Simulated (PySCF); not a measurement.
Geometry (Å), atoms numbered from 1 in this order:
```xyz
21

C    -1.5055    0.0064   -1.0414
C    -1.1563   -0.5097    0.1281
C    -1.4561   -1.9238    0.5224
C    -0.4166    0.2662    1.1568
C     0.2909    1.5111    0.8238
C     0.2432    2.7511    0.4088
C     1.1167    0.3401    1.1409
O     1.8940   -0.2929    0.2036
Si    1.8008   -0.5958   -1.3723
F     3.3290   -0.9739   -1.6686
H    -1.2884    1.0283   -1.2981
H    -2.0335   -0.5744   -1.7776
H    -0.5290   -2.4488    0.7511
H    -1.9718   -2.4498   -0.2760
H    -2.0792   -1.9449    1.4164
H    -0.8423    0.1784    2.1525
H     1.1424    3.3165    0.2233
H    -0.6941    3.2613    0.2517
H     1.6113    0.3029    2.1088
H     1.0447   -1.7999   -1.6716
H     1.4907    0.5685   -2.1831
```

[PySCF 2.14: geometry from GFN2-xTB; shieldings: GIAO PBE0/pcSseg-1; no relativistic terms; rapidly exchanging positions averaged; one computed conformer; gas phase]

Referencing at the same level of theory: ¹³C against TMS.

Do the ¹³C shifts follow the atomic charges (in e)? Tabulate both.

## Answers


| atoms | hybridisation | δ (ppm) | σ para (ppm) | Hirshfeld | IAO | Mulliken | ESP-fitted |
| --- | --- | --- | --- | --- | --- | --- | --- |
| C2 | sp2 | 151.0 | -225 | +0.02 | +0.03 | -0.44 | +0.46 |
| C5 | sp2 | 143.1 | -226 | -0.01 | -0.03 | -0.25 | +0.09 |
| C1 | sp2 | 123.2 | -192 | -0.10 | -0.34 | -0.04 | -0.67 |
| C6 | sp2 | 118.2 | -188 | -0.09 | -0.31 | -0.10 | -0.53 |
| C7 | sp3 | 59.1 | -115 | +0.04 | +0.07 | +0.25 | +0.13 |
| C4 | sp3 | 33.8 | -99 | -0.05 | -0.18 | -0.12 | -0.34 |
| C3 | sp3 | 27.0 | -87 | -0.11 | -0.42 | -0.14 | -0.61 |

Correlation coefficients of δ with charge over these carbons: Hirshfeld +0.24, IAO +0.32, Mulliken -0.51, ESP-fitted +0.40; with the paramagnetic shielding -1.00. Among the 4 sp2 carbons alone: Hirshfeld +0.97, IAO +0.98, Mulliken -0.94, ESP-fitted +0.97. With so few points, grouped by hybridisation, these coefficients are fragile. Charge is one influence among several: hybridisation and low-lying excitations act through the paramagnetic term.

Shifts are as computed. Against solution values, carbons near 30 ppm lie about +3 ppm off and those near 130 ppm about +5 ppm. Of 1211 compounds with measured shifts, 218 miss one by over three times the rms of a fit or turn the order of signals round; such compounds aren't used in these exercises.

Run time: the PBE0/pcSseg-1 NMR shielding run behind this (21 atoms in its input) needed 1.9 min of wall time on one thread of Arm Neoverse N1, with a peak memory of 1.1 GiB. The host was shared with other jobs.
